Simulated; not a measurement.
**Reading a saddle point**

A first-order saddle point of GaH$_{5}$O$_{3}$, closed shell, PBE0-D4/def2-TZVP, with one imaginary mode of 1259i cm⁻¹:

| atom | x (Å) | y (Å) | z (Å) |
| --- | --- | --- | --- |
| Ga1 | 0.0167 | -0.0497 | 0.3317 |
| H2 | -1.1053 | 1.2285 | -0.3487 |
| O3 | -0.8892 | -1.5306 | 0.7204 |
| O4 | 1.2577 | 0.6037 | 1.4254 |
| H5 | -0.6328 | 0.8421 | -1.1502 |
| O6 | 0.3196 | 0.0798 | -1.5723 |
| H7 | -0.7396 | -1.8481 | 1.6132 |
| H8 | 1.7322 | 1.3578 | 1.0706 |
| H9 | 0.0407 | -0.6837 | -2.0898 |

Basis: def2-TZVPP and def2-QZVPP; cores frozen in the correlated methods. Filled d shells of the heavier atoms are correlated. The def2 sets are not built for correlating such inner shells, so the correlated values are less sure here. Extrapolation: Hartree–Fock as exp(−7.88 √X), correlation as X^−2.97.

Task: Which contacts change along the imaginary mode, and what lies on either side? (A judgement: the text doesn't fix the answer.)

Result: By the calculation: The step is GaH₃O₂ ([OH][GaH][OH]) + H₂O → GaH₃O₃ ([OH][Ga]([OH])[OH]) + H₂, with the molecules in contact on both sides. Shortening one way: Ga1–O6, H2–H5; lengthening the same way: Ga1–H2, H5–O6.
```csv
pair,one side (Å),saddle (Å),other side (Å)
Ga1–O6,2.16,1.93,1.78
H2–H5,2.97,1.01,0.75
Ga1–H2,1.56,1.83,2.78
H5–O6,0.96,1.29,2.90
```

Task: Which side is lower, and how far does the saddle lie above each? (An estimate is asked for; the value comes from the calculation.)

Result: By the calculation: The side with Ga1–H2, H5–O6 short is lower by 0.266 eV; the saddle lies 1.412 eV above it and 1.146 eV above the other (CCSD(T) at an estimated basis limit (MP2 extrapolated from triple and quadruple zeta, plus CCSD(T) − MP2 in triple zeta); electronic energies).

T1 diagnostic: at most 0.015.

The step is the kind of ligand exchange by which a precursor binds to a hydroxyl group, or is hydrolysed, in atomic layer deposition of oxides.

Labels in which every atom is bracketed show which atoms are joined, not bond orders.

For scale, one of the runs: CCSD(T)/def2-TZVPP, 211 basis functions, launched by `dft run in.yaml --threads 4 --pin off --events-out ev --progress --plain --max-ram 9574MiB`. The run took 2.4 min on 4 CPU threads of an Intel Xeon (shared host), with 3.2 GiB of host memory at its peak.
